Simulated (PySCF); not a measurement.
## Substituent chemical shifts

Parent skeleton `[SiH3:1][CH:2]1[CH:3]=[CH:4][O:5][SiH2:6]1`; one hydrogen on atom 2 is replaced by X. Hydrogens on one atom are averaged.

[PySCF: PBE0/pcSseg-1 with gauge-including orbitals; coordinates at the GFN2-xTB level; non-relativistic Hamiltonian; rapidly exchanging positions averaged; one conformer; no solvent]

Referencing at the same level of theory: TMS for ²⁹Si and ¹³C and ¹H; ¹⁷O against H2O.

(1) Order these by the shift of C2, most shielded first.
A. X = CH2CN
B. X = C2H5
C. X = CH=NH
D. X = SO3H
E. X = COCH3
F. X = isopropenyl

(2) Order these by the shift of O5, most shielded first.
A. X = COCH3
B. X = SO2CH3
C. X = C2H5
D. X = SO3H
E. X = CH2CN
F. X = allyl

(3) Order these by the shift of C3, most shielded first.
A. X = SO3H
B. X = CH=NH
C. X = allyl
D. X = CHF2

## Answers

(1) A (22.7 ppm), B (25.3 ppm), F (37.1 ppm), C (42.1 ppm), E (48.0 ppm), D (57.4 ppm).

(2) F (107.5 ppm), C (111.9 ppm), E (114.3 ppm), A (116.7 ppm), D (118.9 ppm), B (121.1 ppm).

(3) A (107.3 ppm), D (110.1 ppm), B (111.8 ppm), C (114.9 ppm).

Experimental scales use liquid or dissolved standards, which lie at an offset from isolated H2O (liquid H2O: subtract about 36 ppm).

Run times: 9 timed runs behind this (PBE0/pcSseg-1 NMR shielding; inputs of 17 to 21 atoms) took 39 s to 1.7 min of wall time each (median 85 s), on one thread of Arm Neoverse N1 or Arm Neoverse V1. The hosts were shared, so the times are rough.
